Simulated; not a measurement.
Compare A (`B[CH2][AlH][OH]`) with its isomer B (`OC[BH][AlH2]`).

Isolated molecules relaxed with PBE0-D4/def2-TZVP; ΔE leaves out vibrations. CCSD(T)/CBS is the MP2 limit (def2-TZVPP, def2-QZVPP) plus CCSD(T) − MP2 in def2-TZVPP, frozen cores. DFT in def2-TZVPP. B3LYP here is the variant with VWN-RPA as its local correlation; programs differ in this. Each species was taken in one conformer, which may not be the lowest.

Question: Which isomer does CCSD(T)/CBS put lower? Give the gap. (Estimate.)

Answer: The calculation gave: A, by 76.1 kcal/mol.

Question: Give E(B) − E(A) in kcal/mol with r2SCAN-D4, ωB97M-V, HF/def2-TZVPP, PBE-D4, LDA (SPW92), B3LYP, BLYP-D4. (An estimate is asked.)

Answer: the program gave: r2SCAN-D4 76.2, ωB97M-V 75.7, HF/def2-TZVPP 72.1, PBE-D4 71.3, LDA (SPW92) 72.1, B3LYP 73.8, BLYP-D4 73.5. None reverses the order clearly.

Question: Does the order hold for the free energy at 298.15 K (harmonic terms from PBE0-D4)? (Best estimate.)

Answer: The calculation gave: Yes: G(B) − G(A) = +74.8 kcal/mol, for one conformer each. Modes under 60 cm⁻¹, often nearly free rotors, make the harmonic entropy too high.

Largest T1 diagnostic: 0.013.

At CCSD(T), def2-SVP lies −3.8 kcal/mol from the extrapolated value and def2-TZVPP −0.6 kcal/mol. In def2-TZVPP, CCSD(T) changes the Hartree–Fock value by +3.5 kcal/mol (the triples alone add +0.6 kcal/mol) and MP2 changes it by +8.3 kcal/mol.

Wall-clock times of runs on species here (10 atoms): BLYP-D4/def2-TZVPP single point (2 runs), 2.5 to 2.8 s each; CCSD(T)/def2-SVP single point (2 runs), 2.9 to 3.4 s each; MP2/def2-QZVPP single point (2 runs), 19 to 26 s each; PBE0-D4/def2-TZVP vibrational analysis (2 runs), 1.9 to 2.5 min each. They ran on 2 threads of Arm Neoverse V2. The hosts were shared, so the times are rough. The program was a development build.
